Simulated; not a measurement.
System: CH₃N, charge 0, singlet. CH3N (SMILES C=N).
B3LYP-D3(BJ)/def2-TZVP minimum from the program:
```
C
N 1 1.2631
H 2 1.0217 1 111.31
H 1 1.0903 2 118.89 3 -180.00
H 1 1.0949 4 116.21 2 -180.00
```
Charge 0, spin multiplicity 1.

Total energies in hartree. Open shells are spin-unrestricted; no spin-orbit coupling. Cores are frozen in correlated methods. No relativity. Where a partner has so few electrons that a lower coupled-cluster level is exact, that level stands in.

```csv
species,HF/cc-pVTZ,CCSD(T)/cc-pVTZ,HF/cc-pVQZ,CCSD(T)/cc-pVQZ,CCSDT(Q)/cc-pVTZ
1: CH3N (SMILES C=N),-94.06771,-94.47249,-94.07484,-94.50115,-94.47366
2: C (triplet),-37.69157,-37.78076,-37.69331,-37.78654,-37.78126
3: N (quartet),-54.40069,-54.51471,-54.40372,-54.52482,-54.51507
4: H (doublet),-0.49981,-0.49981,-0.49995,-0.49995,-0.49981
```

Problem. Work out the enthalpy of formation at 298 K (by atomisation, with harmonic B3LYP-D3(BJ) thermal terms and the atoms' measured values of the G2/97 table; no spin-orbit terms) in kJ/mol: take Hartree-Fock from cc-pVQZ, extrapolate the CCSD(T) correlation energy as X^-3 (X = 3, 4), and add CCSDT(Q) - CCSD(T) in cc-pVTZ. The further terms named in the bracket sum to +0.73381 hartree. 1 hartree = 2625.5 kJ/mol.

Solution. 
Species 1: correlation (64·(-0.42631) - 27·(-0.40478))/37 = -0.44202; step -0.00117; E1 = -94.07484 + (-0.44202) + (-0.00117) = -94.51803
Species 2: correlation (64·(-0.09323) - 27·(-0.08919))/37 = -0.09618; step -0.00050; E2 = -37.69331 + (-0.09618) + (-0.00050) = -37.78999
Species 3: correlation (64·(-0.12110) - 27·(-0.11402))/37 = -0.12627; step -0.00036; E3 = -54.40372 + (-0.12627) + (-0.00036) = -54.53035
Species 4: correlation (64·(0.00000) - 27·(0.00000))/37 = 0.00000; step +0.00000; E4 = -0.49995 + (0.00000) + (+0.00000) = -0.49995
+1·E1 -1·E2 -1·E3 -3·E4 +0.73381 = 0.03597 hartree = 94.4 kJ/mol. Measured: 21.2 kcal/mol, 88.7 kJ/mol (Active Thermochemical Tables 1.112 (ions: stationary electron), as tabulated in the package chemicals); atomic spin-orbit terms, which the calculations lack, would raise the computed values. The composite differs from it by +5.7 kJ/mol; core, relativistic and spin-orbit terms are not in it.
